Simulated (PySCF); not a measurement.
**Ionisation energy of Lr⁸⁵⁺ by level of theory**

Lr⁸⁵⁺ [Ar] (1S) → Lr⁸⁶⁺ [Ne] 3s2 3p5 (2P), as a difference of total energies. Computed with PySCF 2.14 in an even-tempered Gaussian basis (16 s from 33 bohr⁻², ratio 2.5; 13 p from 43 bohr⁻², ratio 2.5; 4 d from 170 bohr⁻², ratio 2.7; 4 f from 250 bohr⁻², ratio 2.7), with scalar relativity by spin-free X2C-1e. Correlated levels: outer shells: 1s2 frozen; virtual orbitals above 40 to 60 times the deepest correlated orbital energy dropped. The calculations carry no spin-orbit coupling.

```json
{"method": "UHF", "ionisation energy (eV)": "13234.0"}
{"method": "MP2 (outer shells)", "ionisation energy (eV)": "13235.5"}
{"method": "SCS-MP2 (outer shells)", "ionisation energy (eV)": "13235.3"}
{"method": "CCSD (outer shells)", "ionisation energy (eV)": "13235.4"}
{"method": "CCSD(T) (outer shells)", "ionisation energy (eV)": "13235.4"}
```

A first-order spin-orbit estimate (lowest level to lowest level, LS coupling) adds -520.7 eV.

Breit and QED terms and the two-electron picture change are absent.

For comparison: 12710 ± 220 eV (theoretical estimate listed by NIST; NIST Atomic Spectra Database, ionization energies).
